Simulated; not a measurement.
Geometry optimisation, UKS B3LYP-D4/STO-3G.

Input file:

```yaml
crystal:
  periodic: [false, false, false]
  atoms:
    - { symbol: "N", position_ang: [-1.8596, -0.5076, -0.158] }
    - { symbol: C, position_ang: [-0.6566, -0.2049, -0.089] }
    - { symbol: C, position_ang: [0.0961, 0.9053, 0.6011] }
    - { symbol: O, position_ang: [1.5231, 0.4334, 0.1751] }
    - { symbol: Si, position_ang: [0.872, -0.8952, -0.6997] }
    - { symbol: H, position_ang: [-2.4562, 0.2472, 0.3518] }
    - { symbol: H, position_ang: [0.0663, 0.8997, 1.711] }
    - { symbol: H, position_ang: [-0.0373, 1.9295, 0.2324] }
    - { symbol: H, position_ang: [1.3495, -2.1346, -0.02] }
    - { symbol: H, position_ang: [1.1858, -0.724, -2.1016] }
magnetization:
  spin_polarized: true
basis:
  gaussian: { orbitals: STO-3G }
hamiltonian:
  xc: b3lyp
  dispersion: d4
relax:
  f_tol: 0.02
  max_steps: 40
```

Run as:

```bash
$ dft run input.yaml --threads 1 --pin off --max-ram 2048MiB --backend cpu --events-out ev --progress --plain --runs-dir out
```

**Question.** Where does it end, and by what steps?

**Answer.** It converged. Limits of this set-up: minimal basis. After 8 steps the energy has fallen by 0.608 eV; H9 moved furthest, 0.16 Å.

```json
{"step": "0", "energy less start (eV)": "0.0000", "largest force component (eV/Å)": "5.752", "accepted": "yes"}
{"step": "1", "energy less start (eV)": "-0.5088", "largest force component (eV/Å)": "1.034", "accepted": "yes"}
{"step": "2", "energy less start (eV)": "-0.4618", "largest force component (eV/Å)": "2.164", "accepted": "no"}
{"step": "3", "energy less start (eV)": "-0.5949", "largest force component (eV/Å)": "0.354", "accepted": "yes"}
{"step": "4", "energy less start (eV)": "-0.5969", "largest force component (eV/Å)": "0.282", "accepted": "yes"}
{"step": "5", "energy less start (eV)": "-0.6056", "largest force component (eV/Å)": "0.224", "accepted": "yes"}
{"step": "6", "energy less start (eV)": "-0.6031", "largest force component (eV/Å)": "0.173", "accepted": "no"}
{"step": "7", "energy less start (eV)": "-0.6075", "largest force component (eV/Å)": "0.109", "accepted": "yes"}
{"step": "8", "energy less start (eV)": "-0.6080", "largest force component (eV/Å)": "0.007", "accepted": "yes"}
```

```xyz
10
Properties=species:S:1:pos:R:3
N -1.955 -0.486 -0.168
C -0.684 -0.205 -0.080
C 0.155 0.926 0.622
O 1.526 0.489 0.221
Si 0.948 -0.902 -0.685
H -2.491 0.269 0.390
H 0.033 0.943 1.731
H -0.082 1.948 0.241
H 1.393 -2.182 -0.162
H 1.240 -0.853 -2.106
```

Whether the end is a true minimum wasn't checked by a vibrational analysis.

Run time: 28 s on 1 thread of Arm Neoverse V2, on a shared host, peak memory 0.16 GiB.
